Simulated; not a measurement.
A set of 12 reactions (substitution), with CCSD(T)/CBS values in kJ/mol:

```tsv
reaction	ΔE
`CCCCF` + `B[SeH]` → `B[Se]CC` + `CCF`	-4.5
`B[CH2][SnH]([Cl])[Cl]` + `O[SiH3]` → `BCO[SiH3]` + `[Cl][SnH2][Cl]`	127.8
`CCCC(C)=O` + `[SiH3][NH][GeH3]` → `C[N]([SiH3])[GeH3]` + `CCC(C)=O`	36.3
`CCC(Cl)Cl` + `C[NH][Hf]([F])([F])[F]` → `CC[N](C)[Hf]([F])([F])[F]` + `ClCCl`	38.0
`CBC(O)F` + `O[SiH2]F` → `OC(F)O[SiH2]F` + `BC`	18.9
`NC(=O)[SiH3]` + NH₃ → `NC(N)=O` + SiH₄	-20.8
`CC(F)OC=N` + `BN` → `BNC(C)F` + `N=CO`	-12.4
`BCBCC` + `OB(Cl)Cl` → `CCOB(Cl)Cl` + `BCB`	78.2
`CCCCF` + `Cl[SiH2][NH][GeH3]` → `CC[N]([GeH3])[SiH2]Cl` + `CCF`	29.3
`COCCC#N` + `C[S][Ge][OH]` → `C[O][Ge][S]C` + `N#CCCO`	13.0
`CN([SiH3])[SiH2]O` + `[OH][Ge][F]` → `C[O][Ge][F]` + `O[SiH2]N[SiH3]`	12.2
`FC(F)=C(F)Cl` + H–F → `FC(F)=C(F)F` + HCl	19.9
```

Gas-phase electronic energies from the program, PBE0-D4/def2-TZVP geometries. CCSD(T)/CBS adds triple-zeta CCSD(T) − MP2 to the extrapolated MP2 energy (def2 sets, frozen cores). This one scheme is used for every species. DFT in def2-TZVPP. Elements past krypton have def2 core potentials. For Ge, Hf, Se, Sn outer-core shells are correlated without core-valence functions, which leaves a few kJ/mol of doubt a bond. Scalar relativity is left out up to krypton. One conformer a species, not always the lowest.

(1) Give the mean, mean absolute and largest difference (level minus CCSD(T)/CBS, kJ/mol) for: PBE-D4, r2SCAN-D4, PBE0-D4, ωB97M-V, B2PLYP, PBE0, HF/def2-TZVPP, MP2/def2-TZVPP, CCSD/def2-TZVPP, HF/def2-QZVPP, MP2/def2-QZVPP, SCS-MP2/def2-QZVPP, HF/CBS(def2), MP2/CBS(def2). (Best estimate.)

The largest T1 diagnostic in the set is 0.016, for `NC(=O)[SiH3]` (customary mark 0.02).

CCSD(T)/CBS is a level of theory with its own doubt, and the functionals carry their triple-zeta basis error, so these figures describe this set and don't rank the functionals.

Answers

(1) The calculation gave: 
| level | mean | mean absolute | largest |
| --- | --- | --- | --- |
| PBE-D4 | -2.9 | 3.9 | -14.1 |
| r2SCAN-D4 | -3.1 | 4.0 | -12.3 |
| PBE0-D4 | -3.0 | 3.8 | -13.2 |
| ωB97M-V | -2.6 | 4.0 | -15.3 |
| B2PLYP | -3.6 | 4.2 | -14.2 |
| PBE0 | -3.0 | 5.1 | -16.6 |
| HF/def2-TZVPP | -9.3 | 13.7 | -34.4 |
| MP2/def2-TZVPP | 0.3 | 2.8 | 7.5 |
| CCSD/def2-TZVPP | -3.0 | 4.1 | -10.6 |
| HF/def2-QZVPP | -9.2 | 13.7 | -34.5 |
| MP2/def2-QZVPP | 1.8 | 3.1 | 11.0 |
| SCS-MP2/def2-QZVPP | -0.8 | 1.2 | -2.9 |
| HF/CBS(def2) | -9.2 | 13.7 | -34.5 |
| MP2/CBS(def2) | 2.8 | 4.1 | 13.7 |

Wall-clock times of runs on species here (2 to 16 atoms): PBE-D4/def2-TZVPP single point (46 runs), 0.2 to 18 s each on 2 to 4 threads, plus one NVIDIA H100 GPU for 4 of the runs; B97M-V/def2-TZVPP single point (36 runs), 0.45 to 86 s each on 2 to 4 threads, plus one NVIDIA H100 GPU for 2 of the runs; MP2/def2-QZVPP single point (34 runs), 3.6 to 84 s each on 2 to 4 threads, plus one NVIDIA H100 GPU for 5 of the runs; PBE0-D4/def2-TZVP vibrational analysis (34 runs), 1.2 s to 9.5 min each on 2 to 4 threads, plus one NVIDIA H100 GPU for 2 of the runs. They ran on various AMD EPYC, Arm Neoverse and Intel Xeon processors (where recorded). Some hosts and some GPUs were shared, and the program was a development build.
